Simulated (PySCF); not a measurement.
## NoSCl: breathing scan

These are results of UPBE0/[No Stuttgart RSC 1997 with ECP60, S def2-SVP, Cl def2-SVP], scalar-relativistic core potentials, density fitting, no spin–orbit coupling, PySCF, not measurements.

Rigid scan from the doublet minimum (No–Cl 2.507 Å, No–S 2.621 Å; Cl–No–S 122.7°). Coordinate: all bonds to the central atom scaled together. Energies in kJ/mol from the minimum.

Predict the curve at 0.88, 0.92, 0.96, 1.00, 1.04, 1.08, 1.14, 1.22, 1.35.


```tsv
scale of all bonds to the centre	E (kJ/mol)	dipole size (D)	⟨S²⟩
0.88	118.0	5.20	0.75
0.92	46.4	5.50	0.75
0.96	10.3	5.82	0.75
1.00	0.0	6.15	0.75
1.04	8.2	6.48	0.75
1.08	29.6	6.80	0.75
1.14	77.6	7.24	0.76
1.22	157.0	7.77	0.76
1.35	290.9	8.31	0.88
```

Open d and f shells are described by one determinant, and the ground state may have another occupation or spin. The pruned grid is coarse for the open f shell: energies are uncertain by about 2 kJ/mol and soft modes are noisy. No spin–orbit coupling is included, which matters more the heavier the element.

Run time: the PySCF run behind this (3 atoms in its input) needed 1.7 min of wall time on 2 threads (processor not recorded).
